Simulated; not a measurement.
Ru(C5H4Me)(CO)2(OH) (C8H8O3Ru). Charge 0, multiplicity 3. Geometry r2SCAN-D4/def2-SVP; atoms count from 1.

```xyz
20

Ru    0.1945    0.1933    1.1660
C     0.0028   -0.4223   -1.1700
C     1.2341   -0.8490   -1.8948
C    -0.8491   -1.2685   -0.3790
C    -1.9532   -0.4976    0.0587
C    -1.8316    0.8215   -0.5010
C    -0.6086    0.8781   -1.1954
H     1.8869    0.0093   -2.1138
H     0.9730   -1.3247   -2.8565
H     1.7952   -1.5763   -1.2901
H    -0.6589   -2.3181   -0.1549
H    -2.7810   -0.8583    0.6717
H    -2.5069    1.6576   -0.3161
H    -0.1965    1.7510   -1.7052
C    -0.9191    1.1969    2.3424
O    -1.4776    1.7091    3.2162
C     1.5568    1.3475    1.5699
O     2.4285    2.0845    1.7671
O     1.4270   -1.3726    1.1938
H     2.2837   -1.1615    1.5910
```

In the def2 sets Ru takes a core potential; there is no spin–orbit coupling. At PBE0-D4/def2-TZVP a singlet of charge 0 lies 1.83 eV below the triplet, each at its own geometry.

Q: Estimate the Mulliken populations from the PBE0/def2-TZVP orbitals of the program.

A: 
| atom | charge (e) | spin (α − β) | d electrons |
| --- | --- | --- | --- |
| Ru1 | 0.62 | 1.18 | 6.52 |
| C2 | 0.12 | 0.20 | – |
| C3 | -0.46 | -0.02 | – |
| C4 | -0.18 | 0.04 | – |
| C5 | -0.15 | 0.10 | – |
| C6 | -0.12 | 0.25 | – |
| C7 | -0.14 | 0.00 | – |
| H8 | 0.13 | 0.00 | – |
| H9 | 0.14 | 0.01 | – |
| H10 | 0.17 | 0.00 | – |
| H11 | 0.16 | 0.00 | – |
| H12 | 0.14 | -0.01 | – |
| H13 | 0.14 | -0.01 | – |
| H14 | 0.14 | 0.00 | – |
| C15 | -0.06 | 0.08 | – |
| O16 | -0.11 | 0.05 | – |
| C17 | -0.05 | -0.06 | – |
| O18 | -0.13 | -0.01 | – |
| O19 | -0.68 | 0.20 | – |
| H20 | 0.31 | 0.00 | – |
Mulliken values and Mayer orders depend strongly on the basis.

Q: Where does the spin sit?

A: Summed by element: Ru 1.18, C 0.59, H -0.01, O 0.23, of 2 unpaired in all. Largest on single atoms: Ru1 1.18, C6 0.25, C2 0.20.

Q: And the Mayer bond orders between bonded heavy atoms (over 0.3)?

A: Ru1–C4 0.30 (2.37 Å); Ru1–C15 1.08 (1.91 Å); Ru1–C17 1.25 (1.83 Å); Ru1–O19 0.84 (1.99 Å); C2–C3 0.96 (1.49 Å); C2–C4 1.21 (1.44 Å); C2–C7 1.18 (1.44 Å); C4–C5 1.31 (1.42 Å); C5–C6 1.20 (1.44 Å); C6–C7 1.38 (1.41 Å); C15–O16 2.24 (1.16 Å); C17–O18 2.22 (1.16 Å).
